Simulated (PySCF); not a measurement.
PySCF input (M06-L/def2-TZVPD):

```python
from pyscf import gto, scf, dft

mol = gto.M(
    atom='''
    C     1.19116540    0.02436462    0.00315701
    C    -0.01664926   -0.30007511    0.51891372
    O    -1.07559004    0.18044252   -0.35335896
    H     1.32540947    0.57277564   -0.94124711
    H     2.09861003   -0.26004892    0.53013007
    H    -1.86639598   -0.10200392    0.10556434
    ''',
    basis='def2-tzvpd',
    charge=-1,
    spin=0,
    verbose=4,
)

mf = dft.RKS(mol, xc='m06l').density_fit(auxbasis='def2-universal-jkfit')
mf.grids.level = 4
mf.conv_tol = 1e-9
mf.max_cycle = 100
mf.max_memory = 1500
mf.kernel()
if not mf.converged:
    mf = mf.newton()
    mf.kernel(mf.make_rdm1())
mf.analyze()
```

End of the output:

```
Extra cycle  E= -153.194671200799  delta_E= 9.33e-11  |g|= 2.06e-05  |ddm|= 0.000268
converged SCF energy = -153.194671200799
**** SCF Summaries ****
Total Energy =                        -153.194671200798894
Nuclear Repulsion Energy =              62.035314727672997
One-electron Energy =                 -336.219256624819991
Two-electron Energy =                  120.989270696348129
Two-electron Coulomb Energy =          141.659717390137871
DFT Exchange-Correlation Energy =      -20.670446693789746
HOMO-LUMO gap [eV] =                     2.863951564744416
**** MO energy ****
MO #1   energy= -18.7593932834655  occ= 2
MO #2   energy= -9.82490870773843  occ= 2
MO #3   energy= -9.78946338681793  occ= 2
MO #4   energy= -0.772445157666812 occ= 2
MO #5   energy= -0.45766948536496  occ= 2
MO #6   energy= -0.290798549354907 occ= 2
MO #7   energy= -0.205067355041852 occ= 2
MO #8   energy= -0.152196548531599 occ= 2
MO #9   energy= -0.130678010081084 occ= 2
MO #10  energy= -0.100918058472487 occ= 2
MO #11  energy= 0.0288436069249904 occ= 2
MO #12  energy= 0.0572018168086572 occ= 2
MO #13  energy= 0.162450096430998  occ= 0
MO #14  energy= 0.186088359764629  occ= 0
MO #15  energy= 0.212991937345929  occ= 0
MO #16  energy= 0.224516049455169  occ= 0
MO #17  energy= 0.230856091599565  occ= 0
MO #18  energy= 0.230999952716785  occ= 0
MO #19  energy= 0.256039136707106  occ= 0
MO #20  energy= 0.292856781945086  occ= 0
MO #21  energy= 0.296115058643104  occ= 0
MO #22  energy= 0.341949573655225  occ= 0
MO #23  energy= 0.35673675394674   occ= 0
MO #24  energy= 0.362197731984299  occ= 0
MO #25  energy= 0.368257064079428  occ= 0
MO #26  energy= 0.388553437192837  occ= 0
MO #27  energy= 0.397634796909195  occ= 0
MO #28  energy= 0.409664199654527  occ= 0
MO #29  energy= 0.410769894854439  occ= 0
MO #30  energy= 0.423696190454211  occ= 0
MO #31  energy= 0.427221674005129  occ= 0
MO #32  energy= 0.44459750449948   occ= 0
MO #33  energy= 0.451432604392471  occ= 0
MO #34  energy= 0.462350746006502  occ= 0
MO #35  energy= 0.483113126656171  occ= 0
MO #36  energy= 0.520836569193624  occ= 0
MO #37  energy= 0.522655644116967  occ= 0
MO #38  energy= 0.526331989117562  occ= 0
MO #39  energy= 0.543987185138901  occ= 0
MO #40  energy= 0.554403005016487  occ= 0
MO #41  energy= 0.580654736415278  occ= 0
MO #42  energy= 0.591269629793636  occ= 0
MO #43  energy= 0.598964371237538  occ= 0
MO #44  energy= 0.617250725679349  occ= 0
MO #45  energy= 0.640047842114107  occ= 0
MO #46  energy= 0.642527191656224  occ= 0
MO #47  energy= 0.662674730689666  occ= 0
MO #48  energy= 0.710835007962183  occ= 0
MO #49  energy= 0.714057421425457  occ= 0
MO #50  energy= 0.723743268629822  occ= 0
MO #51  energy= 0.752315343268928  occ= 0
MO #52  energy= 0.767979469528699  occ= 0
MO #53  energy= 0.783845615226535  occ= 0
MO #54  energy= 0.857775317998918  occ= 0
MO #55  energy= 0.884704498207473  occ= 0
MO #56  energy= 0.89925058096099   occ= 0
MO #57  energy= 0.916555358230319  occ= 0
MO #58  energy= 0.956814057014831  occ= 0
MO #59  energy= 0.972216979798994  occ= 0
MO #60  energy= 1.01008442431787   occ= 0
MO #61  energy= 1.03731973316757   occ= 0
MO #62  energy= 1.08216564857624   occ= 0
MO #63  energy= 1.11737447801267   occ= 0
MO #64  energy= 1.12823279569995   occ= 0
MO #65  energy= 1.23893041689027   occ= 0
MO #66  energy= 1.27747037477512   occ= 0
MO #67  energy= 1.29060027747904   occ= 0
MO #68  energy= 1.29274401263065   occ= 0
MO #69  energy= 1.40679293235257   occ= 0
MO #70  energy= 1.40968458165822   occ= 0
MO #71  energy= 1.47350773231638   occ= 0
MO #72  energy= 1.56757990220051   occ= 0
MO #73  energy= 1.62500385104309   occ= 0
MO #74  energy= 1.77671538230928   occ= 0
MO #75  energy= 1.8471782551377    occ= 0
MO #76  energy= 1.91518625368986   occ= 0
MO #77  energy= 1.97194005168305   occ= 0
MO #78  energy= 2.01137779709529   occ= 0
MO #79  energy= 2.02511932965111   occ= 0
MO #80  energy= 2.06886651805449   occ= 0
MO #81  energy= 2.09446526806858   occ= 0
MO #82  energy= 2.10056073128056   occ= 0
MO #83  energy= 2.17730849406924   occ= 0
MO #84  energy= 2.18141228627405   occ= 0
MO #85  energy= 2.27911302331296   occ= 0
MO #86  energy= 2.28636693209624   occ= 0
MO #87  energy= 2.30713286704953   occ= 0
MO #88  energy= 2.39275808750116   occ= 0
MO #89  energy= 2.42155538675169   occ= 0
MO #90  energy= 2.53296092489954   occ= 0
MO #91  energy= 2.63139248938133   occ= 0
MO #92  energy= 2.71282541217318   occ= 0
MO #93  energy= 2.73866266372323   occ= 0
MO #94  energy= 2.85741203917511   occ= 0
MO #95  energy= 2.89763924454919   occ= 0
MO #96  energy= 2.9073015019421    occ= 0
MO #97  energy= 2.94961849719869   occ= 0
MO #98  energy= 3.00567231094239   occ= 0
MO #99  energy= 3.03599438534461   occ= 0
MO #100 energy= 3.09719706168641   occ= 0
MO #101 energy= 3.14601998283679   occ= 0
MO #102 energy= 3.22421718350104   occ= 0
MO #103 energy= 3.22914183946434   occ= 0
MO #104 energy= 3.29892592235368   occ= 0
MO #105 energy= 3.38274333580211   occ= 0
MO #106 energy= 3.42503186439573   occ= 0
MO #107 energy= 3.43552462800151   occ= 0
[...]
```
